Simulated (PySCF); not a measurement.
# Spinor energies of Ra⁵³⁺ (radium, charge +53)

Start: [Ar] 3d10 4s2 4p5; 4p1/2 filled at m_j = +1/2; 4p3/2 filled at m_j = -3/2, -1/2, +1/2, +3/2. Calculated with PySCF 2.14 in an uncontracted even-tempered set (16 s from 8.3 bohr⁻², ratio 2.8; 14 p from 11 bohr⁻², ratio 2.8; 8 d from 19 bohr⁻², ratio 2.8; 4 f from 48 bohr⁻², ratio 3): generalised Hartree-Fock with the X2C-1e Hamiltonian and a Gaussian nucleus; one run each with spin-orbit coupling (SO) screened by Boettger's factors, then bare. This is a chosen level, not necessarily the ground level.

```
spinor shell  electrons  ε, screened SO (eV)  ε, bare SO (eV)  weight of nominal j (bare SO)  rms radius, bare SO (bohr)
       1s1/2          2            -107417.7        -107414.5                          1.000                      0.0163
       2s1/2          2             -22272.4         -22271.4                          1.000                      0.0660
       2p1/2          2             -21534.4         -21602.4                          1.000                      0.0553
       2p3/2          4             -18450.9         -18432.6                          1.000                      0.0645
       3s1/2          2              -7655.6          -7655.4                          1.000                       0.167
       3p1/2          2              -7329.3          -7345.1                          1.000                       0.158
       3p3/2          4              -6592.8          -6588.4                          1.000                       0.175
       3d3/2          4              -6090.3          -6102.8                          1.000                       0.151
       4s1/2          2              -3596.2          -3596.1                          1.000                       0.349
       4p1/2          1              -3465.3          -3470.4                          1.000                       0.339
       4p3/2          4              -3220.7          -3219.3                          1.000                       0.361
```

(1) Where does 3d5/2 lie, and what is the 3d spin-orbit splitting (bare SO)?

```json
{"quantity": "E (hartree)", "screened SO": "-22868.94836", "bare SO": "-22872.23444"}
{"quantity": "M_J", "screened SO": "1/2", "bare SO": "1/2"}
{"quantity": "⟨J²⟩", "screened SO": "0.751", "bare SO": "0.751"}
{"quantity": "⟨L²⟩", "screened SO": "2.139", "bare SO": "2.148"}
{"quantity": "⟨S²⟩", "screened SO": "0.888", "bare SO": "0.896"}
```

Each row is a mean over spinors that exchange with the open shell spreads, by up to 9.221 eV (3p1/2).

Breit and QED terms are absent; they matter most for the inner s and p1/2 levels.

Densities and radii are taken from the X2C orbitals without a picture-change correction, which distorts them close to the nucleus.

Answers

(1) At -5929.7 eV, 173.09 eV above 3d3/2.
